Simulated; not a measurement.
Values are calculated unless marked as measured or tabulated.
Species: Ge3+. Configuration: [Ar] 3d8 4s1 4d2 (not the ground configuration).

Level of theory: scalar-relativistic Kohn-Sham, SOGGA, spin-unpolarised, spherical densities, finite nucleus; Fermi nuclear charge, rms radius 4.0742 fm (a radial shooting solver on a logarithmic mesh with Libxc functionals).

Energy parts (Ry):
| part | energy |
|---|---|
| total | -4181.40643 |
| kinetic | 4257.51264 |
| electron-nucleus | -9952.15629 |
| Hartree | 1664.02285 |
| exchange-correlation | -150.78562 |

Orbitals (lengths in bohr, moments of r in powers of bohr; <r^-3> diverges for s and p1/2):
orbital  occ.  eigenvalue (Ry)       <r^4>  <r^-3>     <r^2>
1s          2        -809.9692  0.00002280       -  0.002976
2s          2        -105.8436    0.004698       -   0.05208
2p          6        -93.15807    0.003443   993.4   0.04138
3s          2        -17.06725      0.2985       -    0.4339
3p          6        -13.15558      0.3652   141.4    0.4653
3d          8         -6.72528      0.6328   16.19    0.5460
4s          1         -3.75842       15.29       -     3.199
4d          2         -1.63794       86.02   1.378     7.414

The highest occupied level is 4d at -22.285 eV. Summed over all electrons, <r^2> = 26.41 bohr^2, which gives a Langevin (diamagnetic) susceptibility term of -20.9 x 10^-6 cm^3/mol. The electron density at the nucleus is 3.204e+04 e/bohr^3 (large components only).

The run behind this needed 0.07 s of wall time on one thread (processor not recorded).
